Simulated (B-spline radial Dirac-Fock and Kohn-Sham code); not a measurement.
# Cm⁵¹⁺: scattering cross sections and density moments

System: Cm⁵¹⁺, [Kr] 4d9.

The run's input, task.json:

```json
{"items": [{
  "Z": 96,
  "q": 51,
  "cfg": [[1, 0, 2], [2, 0, 2], [2, 1, 6], [3, 0, 2], [3, 1, 6], [3, 2, 10], [4, 0, 2], [4, 1, 6], [4, 2, 9]],
  "A": 247,
  "rrms": 5.8153,
  "do": ["scatter"],
  "s": [0.0, 0.09, 0.11, 0.13, 0.15, 0.18, 0.22, 0.26, 0.31, 0.36, 0.44, 0.52, 0.62, 0.74, 0.88, 1.05, 1.25, 1.49, 1.78, 2.12, 2.53, 3.02, 3.6],
  "pz": [0, 0.1, 0.2, 0.3, 0.4, 0.5, 0.6, 0.8, 1.0, 1.2, 1.4, 1.6, 1.8, 2.0, 2.5, 3.0, 4.0, 5.0, 7.0, 10.0, 15.0, 20.0, 30.0, 40.0, 60.0, 100.0],
  "hv_scatter": [2000, 5000, 8047.8, 17479.3, 30000, 50000, 100000, 200000]
}]}
```

Command: `python xray_run.py task.json out`

The computed values come from a radial B-spline solver: Dirac-Fock orbitals of the configuration average with a finite nucleus.

- Sum of ⟨r⟩: 7.855 bohr
- Sum of ⟨r²⟩: 2.090 bohr²
- Sum of ⟨1/r⟩: 757.50 per bohr
- Langevin diamagnetic susceptibility: -1.66 × 10⁻⁶ cm³/mol
- Lamb shielding (α²/3)Σ⟨1/r⟩: 13450 ppm

Coherent scattering is the Thomson cross section weighted by f₀², without anomalous dispersion; incoherent scattering is Klein-Nishina weighted by S. The Lamb formula is the non-relativistic shielding expression. Electron correlation is left out. A dash stands where the photon energy is too low for the impulse approximation behind that column.

```
hν (keV)  coherent (b)  incoherent (b)  incoherent per electron (b)
       2          1335               –                            –
       5          1276               –                            –
  8.0478          1176               –                            –
 17.4793         796.1           4.863                        0.108
      30         468.6           8.590                        0.191
      50         252.4           12.20                        0.271
     100         89.49           15.24                        0.339
     200         28.16           15.32                        0.340
```
